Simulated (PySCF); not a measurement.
## Removing the step error of a finite difference

System: CH4Cl2GeO (SMILES C[O][GeH]([Cl])[Cl]), singlet, geometry from GFN2-xTB. Level: CAMB3LYP/6-31G, polarisability run with PySCF. Sums are taken with unrounded values, so a last digit can differ.

Second differences of the energy in a field along z gave a polarisability along z of 57.118 bohr³ at step 0.005 and 57.173 bohr³ at step 0.02 (atomic units).

Q: Extrapolate to zero step.

A: The leading error of a symmetric difference goes as h², so A(h) = A0 + c h². Then c = (57.173 - (57.118))/(0.02² - 0.005²) = 146 (atomic units) and A0 = 57.118 - c × 0.005² = 57.114 bohr³. The analytic value from the same program and level is 57.114 bohr³: the smaller step missed it by 0.004, the extrapolation by 0.000.
